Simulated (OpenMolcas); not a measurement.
Pa4+: moving or changing the point charges

Pa4+ among 12 point charges of -1 e arranged as a cuboctahedron (Oh), 2.61 Å from the ion.
```
   1.8455    1.8455    0.0000  -1.00
   1.8455   -1.8455    0.0000  -1.00
  -1.8455    1.8455    0.0000  -1.00
  -1.8455   -1.8455    0.0000  -1.00
   0.0000    1.8455    1.8455  -1.00
   0.0000    1.8455   -1.8455  -1.00
   0.0000   -1.8455    1.8455  -1.00
   0.0000   -1.8455   -1.8455  -1.00
   1.8455    0.0000    1.8455  -1.00
  -1.8455    0.0000    1.8455  -1.00
   1.8455    0.0000   -1.8455  -1.00
  -1.8455    0.0000   -1.8455  -1.00
```

```json
{
 "Program": "OpenMolcas 26.06",
 "Method": "CASSCF",
 "Basis": "ANO-RCC-VDZP [8s7p5d3f1g]",
 "Scalar Hamiltonian": "DKH2, point nucleus",
 "Active space": "1 electron in 7 orbitals (5f)",
 "State averaging": "2S+1 = 2 odd, 7 roots",
 "Spin-orbit coupling": "RASSI with atomic mean-field integrals over the reference wave functions"
}
```

Runs around this geometry, states (labels of O, the rotations of Oh). Energies in cm-1 above the lowest state or level, χT in cm3 K/mol; under a threefold ground state the first gap can be a small split of the lowest multiplet, not the spin-orbit step.

```csv
R (Å),Ground state,First state of that spin,First gap with spin-orbit (degeneracies),Width of lowest J,χT at 300 K
2.61,2T1,2A2 514.4,"340.4 (4, 2)",340,0.742
2.73,2T1,2A2 419.5,"269.0 (4, 2)",269,0.762
2.98,2T1,2T2 269.6,"171.3 (4, 2)",171,0.787
```

Taking the width of the lowest J multiplet as R^-n, n = -ln(171 / 340) / ln(2.98 / 2.61) = 5.2 between the shortest and longest distance.

This is an electrostatic model: the charges have no orbitals. No measured value stands beside these numbers.

Timing: 3 timed runs behind this took 2 to 2.2 s of wall time each, on one thread of Arm Neoverse V2 or Intel Xeon Platinum 8488C (Sapphire Rapids), where recorded. Launch command: `OMP_NUM_THREADS=1 MOLCAS_MEM=2252 MOLCAS_PROJECT=a pymolcas a.inp > a.log`. Some hosts were shared, so the times are rough.
